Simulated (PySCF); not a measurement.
Inner-shell spinors of the heavy atoms in SMILES C=C[Se]C, C₃H₆Se

Cartesian coordinates in Å; atom numbers follow the order of the lines, from 1:
```xyz
10

C     2.155   -0.548    0.115
C     0.851   -0.287    0.224
Se   -0.347   -0.153   -1.232
C    -1.879    0.514   -0.246
H     2.649   -0.681   -0.853
H     2.777   -0.634    1.009
H     0.384   -0.156    1.207
H    -2.218   -0.224    0.493
H    -1.640    1.468    0.244
H    -2.679    0.681   -0.979
```

Method: core levels at PBE0/pcJ-1 (dyall-v2z on Se), gas phase, finite nuclei, PBE0-D3(BJ)/def2-SVP geometry; PySCF 2.14 with density-fitted X2C routines.

Spinor energies are not binding energies: they lack relaxation and carry the functional's self-interaction error, while the splittings of deep shells compare well with spectra.

(1) List the spinor energies −ε of Se3 between 25 eV and 9 keV with their spin–orbit splittings (2c X2C, spin–orbit coupling included (SNSO)).

(2) What binding energies does ΔSCF with one localised hole give?

Results:

(1) 
```json
{"shell": "2s", "−ε (eV)": "1627.2", "splitting (eV)": ""}
{"shell": "2p1/2", "−ε (eV)": "1457.9", "splitting (eV)": "41.62"}
{"shell": "2p3/2", "−ε (eV)": "1416.3", "splitting (eV)": ""}
{"shell": "3s", "−ε (eV)": "221.79", "splitting (eV)": ""}
{"shell": "3p1/2", "−ε (eV)": "163.52", "splitting (eV)": "5.97"}
{"shell": "3p3/2", "−ε (eV)": "157.56", "splitting (eV)": ""}
{"shell": "3d3/2", "−ε (eV)": "57.14", "splitting (eV)": "0.90"}
{"shell": "3d5/2", "−ε (eV)": "56.24", "splitting (eV)": ""}
```

(2) 
```
atom   line  binding energy (eV)  −ε less binding energy (eV)  partner line (eV)
 Se3  3d5/2                61.21                        -4.98        3d3/2 62.12
```

−ε falls short of the binding energy where the functional's self-interaction lifts the orbital by more than relaxation lowers the ion. The partner line adds the orbital splitting. Absolute values are off by a few eV, shifts between compounds are better.

The PySCF run behind this (10 atoms in its input) took 36 s of wall time on one thread of AMD EPYC 7B13, with a peak memory of 1.1 GiB. The host was shared, so the time is rough.
